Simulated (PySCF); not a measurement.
One of the candidates below gave these computed data.

All candidates are C2H8O4Si2.

| technique | computed result |
| --- | --- |
| NMR, other nuclei | isotropic shieldings of nuclei other than C and H, by class: 293 (1 O), 298 (2 O), 299 (1 O), 389 (1 Si), 409 (1 Si) ppm [GIAO PBE0/pcSseg-1] |
| 1H NMR | chemical shifts (computed TMS as zero) by class: 5.10 (3 H), 4.23 (2 H), 4.18 (2 H), 2.18 (1 H) ppm [GIAO PBE0/pcSseg-1] |
| Polarisability | 78.8 au [CAM-B3LYP/def2-SVPD] |
| 13C NMR | chemical shifts (computed TMS as zero) by class: 66.2 (2 C) ppm [GIAO PBE0/pcSseg-1] |
| UV, strongest line | among the 8 lowest singlet transitions: S6 at 8.38 eV (148 nm, f = 0.028) [TDDFT CAM-B3LYP/def2-SVPD] |
| Rotational structure | rotational constants A, B, C: 2.247, 1.104, 0.933 GHz [GFN2-xTB] |
| UV, first state | lowest singlet excitation: 7.13 eV (174 nm, f = 0.001) [TDDFT CAM-B3LYP/def2-SVPD] |

Gas-phase values; electronic properties from PySCF, density fitting. Levels stand in brackets. The structure is a single GFN2-xTB conformer in the gas phase; no vibrational or solvent corrections. NMR classes are plain means over equivalent atoms (diastereotopic ones count apart unless rotation or inversion swaps them), as if these changed places fast.

Question: Which candidate is it?
A. `O[Si@@H]1OC[C@@H](O[SiH3])O1`
B. `O[Si]1(O[SiH3])OCCO1`
C. `O=C(O)C[Si@@H](O)O[SiH3]`

Answer: B. It is `O[Si]1(O[SiH3])OCCO1`. Numbering: `[OH:1][Si:2]1([O:3][SiH3:4])[O:5][CH2:6][CH2:7][O:8]1`. Its formula, C2H8O4Si2, gives 1 degree of unsaturation: 1 ring and 0 π bonds in the structure found. 2 carbons fall into 1 class: ring sp3 carbon bound to oxygen [C6/C7] (66.2 ppm, 2 C). Hydrogen classes from least to most shielded: 3 H on an oxygen-bound silicon, Si4 (5.10 ppm), 2 H on 2 like atoms (sp3 carbon bound to oxygen), C6/C7 (4.23 ppm), 2 H on 2 like atoms (sp3 carbon bound to oxygen), C6/C7 (4.18 ppm), 1 H on a silanol oxygen, O1 (2.18 ppm). The other shieldings belong to: 293 ppm, silanol oxygen [O1]; 298 ppm, silyl ether oxygen [O5/O8]; 299 ppm, siloxane oxygen [O3]; 389 ppm, oxygen-bound silicon [Si4]; 409 ppm, oxygen-bound silicon [Si2]. The optimised geometry has point group C1 and is an asymmetric top.

The others, at the same levels:
- `O=C(O)C[Si@@H](O)O[SiH3]` fails: it has 2 carbon classes against 1; its computed 13C shifts are 180.6 (1 C), 27.2 (1 C) ppm, 1H shifts are 6.24 (1 H), 5.22 (3 H), 4.75 (1 H), 4.67 (1 H), 2.17 (1 H), 1.73 (1 H) ppm and lowest singlet excitation is 5.95 eV (208 nm, f = 0.003) (against 7.13 eV).
- `O[Si@@H]1OC[C@@H](O[SiH3])O1` fails: it has 2 carbon classes against 1; its computed 13C shifts are 95.2 (1 C), 75.6 (1 C) ppm, 1H shifts are 5.73 (1 H), 4.78 (3 H), 4.43 (1 H), 4.41 (1 H), 4.11 (1 H), 2.60 (1 H) ppm and lowest singlet excitation is 7.46 eV (166 nm, f = 0.007) (against 7.13 eV).

Wall time of the runs with 16 atoms in the input: PBE0/pcSseg-1 NMR shielding (3 runs), 55 to 57 s each; TDDFT CAM-B3LYP/def2-SVPD (3 runs), 2.1 to 2.3 min each. They ran on one thread of Arm Neoverse N1. Each time covers all that its run computed. The hosts were shared with other jobs.
